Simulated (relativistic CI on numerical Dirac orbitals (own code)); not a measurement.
# One change at a time: Og¹¹³⁺

Base calculation: Dirac-Coulomb-Breit CI, KLI orbitals optimised for each configuration, a model potential for QED, unscaled Slater integrals.

Configuration list (outside the closed core 1s2): 2s2.2p, 2s.2p2, 2p3, 2s2.3s, 2s2.3p, 2s2.3d, 2p2.3s, 2s.2p.3s, 2p2.3p, 2s2.4s, 2s2.4p, 2p2.3d, 2s.2p.3p, 2s2.4d, 2s2.4f, 2s.2p.3d. Levels of other configurations are missing.

Variants: (1) non-relativistic limit. Shifts of the energy above 2s2.2p 2P°_1/2, in eV, for the lowest level and the first level of each name with at least 55 % of one term (blank where a level changes its place among those of its configuration and J or its character, or is not in the variant):

```tsv
Level	Base	Δ(1)
2s2.2p 2P°_1/2	0.0	0.0
2s2.2p 2P°_3/2	15562.5	-15562.5
2s.2p2 4P_3/2	15752.7	-15563.6
2s.2p2 2D_5/2	15778.7	
2s.2p2 2D_3/2	15953.0	-15605.0
2s.2p2 2P_1/2	15961.2	
2s.2p2 4P_5/2	31375.2	
2s.2p2 2S_1/2	31603.3	
2s.2p2 2P_3/2	31608.0	-31140.2
2p3 4S°_3/2	31810.9	
2p3 2D°_5/2	31816.5	-31114.4
2p3 2P°_1/2	31949.9	-31158.9
2s2.3s 2S_1/2	36629.0	-11642.6
2s2.3p 2P°_1/2	36736.3	-11641.8
2s.2p.3s 4P°_1/2	36807.5	-11619.7
2s.2p.3s 4P°_3/2	36828.3	-11640.4
2s.2p.3p 4D_1/2	36881.9	
2s.2p.3s 2P°_1/2	36941.6	-11698.2
2s2.3p 2P°_3/2	41343.3	-16248.9
2s2.3d 2D_3/2	41425.4	-16222.8
2s.2p.3d 4F°_3/2	41587.9	-16215.6
2s2.3d 2D_5/2	42301.0	-17098.4
```

At this charge energies of transitions that change n are usually good to better than 1 %, and those within a shell (Δn = 0) to a few per cent.

Ionisation energy from the two ground configurations alone: base 62394.8 eV.

LS names give the leading component of a level, which can be under half, so a name can repeat, a term be missing and a line seem to break the LS rules.

Timing: of two timed runs behind this, the shorter took 0.3 s of wall time and the longer 0.99 s, on one thread (processor not recorded).
